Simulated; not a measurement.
Zr28+, configuration [Ne] 3s2 (the NIST ground configuration). Calculated with a radial shooting solver on a logarithmic mesh with Libxc functionals: scalar-relativistic Kohn-Sham, PBE, spin-polarised, spherical densities, point nucleus.

Local quantities along the radius. ELF = 1/(1 + alpha^2) is the electron localisation function; alpha = (tau - tau_W)/tau_unif compares the Pauli kinetic energy density with that of the uniform gas (summed over spins). tau is taken from the large components.

```
   r/bohr * ELF (the largest magnitude, 1, reaches the edge; | marks zero)
 0.002165 |                                                      *
 0.002709 |                                                      *
 0.003362 |                                                      *
 0.004207 |                                                      *
 0.005221 |                                                      *
 0.006479 |                                                      *
 0.008106 |                                                      *
  0.01006 |                                                      *
  0.01259 |                                                      *
  0.01562 |                                                      *
  0.01939 |                                                     *
  0.02426 |                                                    *
   0.0301 |                                               *
  0.03766 |                                   *
  0.04674 |                    *
  0.05801 |              *
  0.07258 |                    *
  0.09007 |                                   *
   0.1127 |                                            *
   0.1399 |                                               *
   0.1736 |                                           *
   0.2172 |                     *
   0.2695 |     *
   0.3372 |             *
   0.4185 |                                              *
   0.5194 |                                                      *
   0.6498 |                                                      *
   0.8064 |                                                      *
    1.009 |                                                      *
    1.252 |                                                      *
```

On this mesh the ELF has minima near r = 0.058, 0.27 bohr, which separate the shells, and maxima near 0.14 (0.87).

Cost: the calculation behind this took 0.17 s (wall time) on one thread (processor not recorded).
